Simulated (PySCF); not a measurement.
Planning an excited-state job on `FC(F)[SiH2][CH2][GeH3]`.

Method: TDDFT CAM-B3LYP/def2-SVPD, vertical, gas phase, core orbitals frozen in the response (PySCF 2.14.0, density-fitted response routines). Geometry: GFN2-xTB. Work: 8 singlets by full TDDFT, 3 Tamm–Dancoff triplets, polarisability, density and orbital grids written, density fitting. The command runs a driver script over a list of jobs; the input below is this job's line of settings and its coordinates in Å.

Command:
```bash
OMP_NUM_THREADS=1 python probes_run.py task.json out
```

Input:
```
{"job": {"kind": "uv", "xc": "CAM-B3LYP", "basis": "def2-SVPD", "nstates": 8, "ntriplets": 3}, "charge": 0, "multiplicity": 1}
F      2.767559     1.420001    -0.277191
C      1.493403     0.992017    -0.484453
F      1.533033     0.219275    -1.611709
Si     0.842318    -0.047375     1.015097
C     -0.526774    -1.133935     0.289448
Ge    -1.769741    -0.165614    -0.901129
H      0.894215     1.879078    -0.736370
H      1.977403    -0.819947     1.520294
H      0.360004     0.934418     1.990396
H     -0.080344    -1.945248    -0.286058
H     -1.097436    -1.595015     1.094938
H     -2.397655     0.989626    -0.183664
H     -2.879978    -1.080179    -1.323036
H     -1.116686     0.352423    -2.133707
```

Hardware: one thread of an Arm Neoverse V1 (shared host). PySCF's memory limit was set to 1040 MB.

The basis has 212 functions.

Task: What wall time should be expected on this hardware?

Result: About 70 s. The SCF took 11 cycles.

Task: How much memory does it need at the peak?

Result: About 0.96 GiB. Peak memory is the resident size of the whole Python process, interpreter and libraries included.

Times come from a shared host and carry two figures at best.

The run converged: HOMO -9.95 eV, LUMO 0.82 eV; lowest singlet 7.64 eV; lowest triplet 7.15 eV (Tamm–Dancoff); mean polarisability 82.4 au.
